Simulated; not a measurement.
Task: Coulomb parameter of the 6d shell of the dubnium ion Db3+ in the model configuration [Rn] 5f14 6d1 7p1, as a second difference U = [E(n + 0.5) + E(n - 0.5) - 2 E(n)] / (0.5)^2 with all orbitals relaxed. "Bare": the charge of the atom changes with n. "Screened": the 7p shell takes up the change at fixed total charge, which measures U(6d,6d) + U(7p,7p) - 2 U(6d,7p). Calculated with a radial shooting solver on a logarithmic mesh with Libxc functionals: scalar-relativistic Kohn-Sham, r2SCAN, spin-unpolarised, spherical densities, finite nucleus; meta-GGA in the generalised Kohn-Sham scheme; Fermi nuclear charge, rms radius 5.96 fm (estimated from 0.836 A^(1/3) + 0.57 fm). Estimate both.

Result: U(bare) = 10.357 eV, U(screened by 7p) = 0.868 eV, against the Slater integral F0(6d,6d) = 12.265 eV with frozen orbitals.

Cost: 5 timed runs behind this took 0.15 to 0.17 s of wall time each (median 0.16 s), on one thread (processor not recorded).
